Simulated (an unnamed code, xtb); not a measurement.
# Two conformers of C2H4AlI

We compare I, `C=[CH][AlH][I]`, a singlet, with II, `C=[CH][AlH][I]`, a singlet. Both are isolated molecules in the gas phase, relaxed with r2SCAN-D4/def2-SVP.

I (Å):

```xyz
8

C    -1.4517    0.5512    1.6070
C    -0.1839    0.3092    1.2198
Al   -2.9980    0.1801    0.4985
I    -2.5907   -0.7950   -1.7533
H    -1.5838    0.9830    2.6122
H     0.6809    0.5259    1.8618
H     0.0506   -0.1199    0.2362
H    -4.4960    0.4521    0.9227
```

II (Å):

```xyz
8

C     0.0817   -0.7271   -0.7001
C    -0.1528    0.4491   -1.3163
Al    1.2950   -0.7793    0.8062
I     1.7542   -2.9264    1.9652
H     2.0115    0.5324    1.3237
H    -0.8301    0.5456   -2.1765
H     0.3240    1.3844   -0.9903
H    -0.4387   -1.6125   -1.0935
```

Task: Estimate E(II) − E(I) at the level CCSD(T)/def2-SVP + ΔMP2/def2-TZVPP.

Result: Too close to call at this level: CCSD(T)/def2-SVP + ΔMP2/def2-TZVPP gives E(II) − E(I) = +0.06 kcal/mol.

Level by level:

```csv
level,geometry,E(II) − E(I) (kcal/mol),departure from the last row (kcal/mol),"job, with rough time for the two"
r2SCAN-D4/def2-SVP,r2SCAN-D4/def2-SVP,0.00,−0.06,"optimisation, 2.4 min"
HF/def2-SVP,r2SCAN-D4/def2-SVP,−0.26,−0.31,part of the CCSD(T) run
MP2/def2-SVP,r2SCAN-D4/def2-SVP,−0.01,−0.07,part of the CCSD(T) run
CCSD(T)/def2-SVP,r2SCAN-D4/def2-SVP,+0.02,−0.03,single point
CCSD(T)/def2-SVP + ΔMP2/def2-TZVPP,r2SCAN-D4/def2-SVP,+0.06,,"single point, 1.7 min"
```

The largest departure from CCSD(T)/def2-SVP + ΔMP2/def2-TZVPP is that of HF/def2-SVP, 0.31 kcal/mol. Levels run at GFN2-xTB geometries aren't shown. The last row adds to CCSD(T) the change of the MP2 difference between the two basis sets, here +0.03 kcal/mol.

With harmonic frequencies from r2SCAN-D4/def2-SVP (ideal gas, rigid rotor, one conformer each, 1000 K, 1 atm): the zero-point term adds −0.07 kcal/mol; ΔH is +0.06 and ΔG −0.72 kcal/mol.

The correlated steps freeze 11 core orbitals; the filled d shell of I is correlated, in a basis made for valence electrons. Atoms past krypton carry core potentials in the def2 sets and no spin–orbit term is included. Codes used: unnamed code; the last row on 1 thread of AMD EPYC (Zen 3) on a shared host.

Cost: 14 timed runs behind this (inputs of 8 atoms), on one thread of AMD EPYC (Zen 3). The machines were shared, and the unnamed code was a development build.
